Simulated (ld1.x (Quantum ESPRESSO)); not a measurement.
## Transferability test, ultrasoft potential for nickel (Ni)

nickel (Ni), ultrasoft, made with ld1.x (Quantum ESPRESSO) 7.5 (PBEsol, scalar-relativistic). Core [Ne] 3s2, reference 3p6 3d8 4s2 4p0. Waves: 4s (bound): rcut 1.60, rcutus 2.15 bohr; 4s channel at 1.55 Ry: rcut 1.60, rcutus 2.15 bohr; 3p (bound): rcut 1.35, rcutus 1.45 bohr; 4p (bound, empty): rcut 1.35, rcutus 1.45 bohr; 3d (bound): rcut 1.65, rcutus 1.90 bohr; 3d channel at -0.2 Ry: rcut 1.65, rcutus 1.90 bohr. Local part: all-electron potential smoothed inside 1.55 bohr (lloc = -2). Core correction: a·sin(br)/r model core, default radius (core density twice the valence density). Augmentation charge: built from norm-conserving waves at rcut, not smoothed further.

Energies are relative to the spin-unpolarised reference configuration 3p6 3d8 4s2 4p0; without spin polarisation the order of configurations can differ from experiment. Not all tests gave a result: 2 of 7 tests not solved or not reliable. Left out of the table: 3p6 3d8 4s0 4p1 (solver errors, printed error -3.2 eV); 3p6 3d8 4s1 4p1 (solver errors, printed error -2.6 eV).

```
valence configuration  charge  ΔE all-electron (eV)  error AE − PS (meV)
      3p6 3d8 4s1 4p0      +1                 9.337                 -4.7
      3p6 3d8 4s0 4p0      +2                26.597                  -41
      3p6 3d7 4s0 4p0      +3                64.034                 -330
      3p6 3d9 4s1 4p0       0                -1.608                  -97
    3p6 3d8 4s1.5 4p0    +0.5                 3.727                 -0.9
```

Levels in the configuration 3p6 3d9 4s1 4p0:

```
level  all-electron (eV)  pseudo (eV)
   3p            -66.332      -66.172
   3d             -4.665       -4.421
   4s             -4.493       -4.465
```

A Bessel basis up to 400 Ry misses an occupied level by 4.32 Ry, so cutoffs and ghosts were not judged.

Cost: the calculation behind this took 3 s of wall time on one thread (processor not recorded).
